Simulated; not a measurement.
Energy difference R1 → P1, each structure at its B3LYP-D3(BJ)/def2-TZVP stationary point, reached from a drawn start; harmonic modes at that level show minima.
R1, CF6Si (SMILES FC(F)(F)[Si](F)(F)F) (charge 0, multiplicity 1):
```xyz
8

F      1.580    -0.227    -1.074
C      0.958    -0.066     0.112
F      1.462     1.045     0.689
F      1.290    -1.116     0.891
Si    -0.939     0.064    -0.110
F     -1.268     1.299    -1.022
F     -1.471    -1.250    -0.783
F     -1.611     0.250     1.297
```
P1, CF6Si (SMILES F[C]F.F[Si](F)(F)F) (charge 0, multiplicity 1):
```csv
atom,x (Å),y (Å),z (Å)
Si,0.8107,0.8114,0.8123
F,1.7238,1.7146,1.7190
F,1.7462,-0.0784,-0.0782
F,-0.0748,1.7560,-0.0721
F,-0.0771,-0.0746,1.7533
C,-1.0808,-1.0665,-1.0729
F,-1.2993,-2.3393,-0.9281
F,-1.7486,-0.7232,-2.1333
```

P less R. No zero-point or thermal terms. One arrangement of each flexible species, with no search for the lowest. No counterpoise correction.

Frozen-core correlation throughout.

The values were computed with an electronic-structure code (Gaussian basis) for Hartree–Fock, density functionals and correlated methods. No computed number here is a measurement.

Total energies in hartree:

```csv
structure,PBE/def2-TZVPPD,B3LYP/def2-TZVPPD,CCSD(T)/aug-cc-pV(D+d)Z
R1,-926.418039,-927.186670,-925.217234
P1,-926.391804,-927.169638,-925.197474
```

Task: Work out the reaction energy at each level in eV (1 hartree = 27.21139 eV), and say how far PBE/def2-TZVPPD lies from CCSD(T)/aug-cc-pV(D+d)Z.

Result: 
- PBE/def2-TZVPPD: (-926.391804) − (-926.418039) = 0.026235 hartree = 0.714 eV
- B3LYP/def2-TZVPPD: (-927.169638) − (-927.186670) = 0.017032 hartree = 0.463 eV
- CCSD(T)/aug-cc-pV(D+d)Z: (-925.197474) − (-925.217234) = 0.019760 hartree = 0.538 eV
PBE/def2-TZVPPD less CCSD(T)/aug-cc-pV(D+d)Z: 0.176 eV. CCSD(T)/aug-cc-pV(D+d)Z is the level counted from, the highest shown, and no exact or measured value.

The program is a first-principles code.
